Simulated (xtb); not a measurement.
triplet methylene (CH₂), triplet, geometry from GFN2-xTB; GFN2-xTB in xtb 6.7.1.

Starting point, a job that works:

xtb was given this input:
```
$ xtb mol.xyz --gfn 2 --chrg 0 --uhf 2 --json

# file mol.xyz
3

C      0.00386916     0.00066529     0.10150064
H      0.00046091     0.97908788    -0.31139250
H     -0.02367585    -0.98307960    -0.29761136
```

It converges to -2.93830 Eh.

Edit:
```diff
-$ xtb mol.xyz --gfn 2 --chrg 0 --uhf 2 --json
+$ xtb mol.xyz --gfn 2 --chrg 0 --uhf 2 --optimise --json
```

**Question.** What happens when this is run?

**Answer.** An option is misspelt. The program ignores the option; the run is otherwise unchanged.

Edit:
```diff
-C      0.00386916     0.00066529     0.10150064
+C     0,00386916    0.00066529    0.10150064
```

**Question.** What does the program do after this edit?

**Answer.** A coordinate of atom 1 has a decimal comma. The program runs without an error but misreads the coordinate: the gradient norm is 8.8e-5 Eh/bohr in place of 8.2e-7 Eh/bohr, and the x component of the dipole is -0.019 D in place of -0.025 D. The energy matches that of the correct input, -2.93830 Eh, only because this coordinate is nearly zero, so the atom barely moves.

Edit:
```diff
 # file mol.xyz
-3
+2
-H     -0.02367585    -0.98307960    -0.29761136
```

**Question.** What does the program do after this edit?

**Answer.** The line of atom 3 (H) was lost. The run ends without an error, but with the wrong result: -2.37949 Eh against -2.93830 Eh for the correct input (350.7 kcal/mol). Signs: gap 0.00 eV in place of 12.34 eV; gradient norm 0.044 Eh/bohr in place of 0.000 Eh/bohr.

Edit:
```diff
-$ xtb mol.xyz --gfn 2 --chrg 0 --uhf 2 --json
+$ xtb mol.xyz --gfn 2 --chrg 0 --uhf 2 --iterations 3 --json
```

**Question.** What happens when this is run?

**Answer.** --iterations 3 is too few SCF cycles. The run doesn't converge: `-1- scf: Self consistent charge iterator did not converge`.
